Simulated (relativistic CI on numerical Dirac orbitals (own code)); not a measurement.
**Ions with 39 electrons, Au40+ to Cf59+**

These numbers are calculated, not measured: Dirac-Coulomb-Breit CI, orbitals from a KLI potential per configuration, model QED (radiative potential, 1s self-energy scaled to tabulated hydrogen-like ionisation energies), unscaled Slater integrals (own radial code, finite nucleus).

CI space (outside the closed core [Ar] 3d10): 4s²4p⁶4d³, 4s²4p⁶4d²5s, 4s²4p⁵4d⁴, 4s²4p⁶4d²4f, 4s4p⁶4d⁴, 4s²4p⁶4d5s², 4s²4p⁶4f5s², 4s²4p⁶4d4f², 4s²4p⁶4f²5s, 4s²4p⁶4f³. Double excitations out of closed p, d and f shells are left out; levels of such configurations are missing from the list, as are those of other unlisted configurations, and high levels can miss mixing partners.

Energies above each ion's lowest level, in eV. Levels are followed by their leading LS label, which can pass from one level to another where the coupling changes.

```csv
Ion,4s²4p⁶4d³ ⁴F5/2,4s²4p⁶4d³ ⁴P3/2,4s²4p⁶4d³ ²G7/2,4s²4p⁶4d³ ⁴P1/2,4s²4p⁶4d³ ²H9/2
Au40+,22.444,25.04,27.14,27.348,27.551
Hg41+,24.212,26.833,29.023,29.2,29.403
Tl42+,26.077,28.723,31.003,31.149,31.351
Pb43+,28.042,30.715,33.081,33.199,33.399
Bi44+,30.111,32.811,35.262,35.353,35.551
At46+,34.576,37.332,39.948,39.988,40.177
Rn47+,36.979,39.764,42.459,42.476,42.659
Fr48+,39.5,42.315,45.088,45.082,45.259
Ra49+,42.144,44.989,47.838,47.811,47.981
Ac50+,44.913,47.789,50.713,50.666,50.828
Th51+,47.813,50.72,53.718,53.652,53.804
Pa52+,50.846,53.786,56.855,56.771,56.914
Cm57+,68.173,71.28,74.692,74.533,74.615
Bk58+,72.101,75.243,78.719,78.548,78.615
Cf59+,76.193,79.37,82.91,82.727,82.78
```

The lowest level keeps the configuration 4s²4p⁶4d³ and J = 3/2 throughout.

Between Z = 91 and 98 the energy of 4s²4p⁶4d³ ⁴F5/2 follows a local power law Z^5.5. For orientation: electrostatic splittings inside a shell grow about linearly with the screened charge, excitations that change n as its square, and fine structure as its fourth power; written in Z itself the exponents are larger, since the screened charge grows faster in proportion.

Timing: 15 timed runs behind this took 0.35 to 0.37 s of wall time each (median 0.36 s), on one thread of Intel Xeon 6975P-C (Granite Rapids). The hosts were shared, so the times are rough.
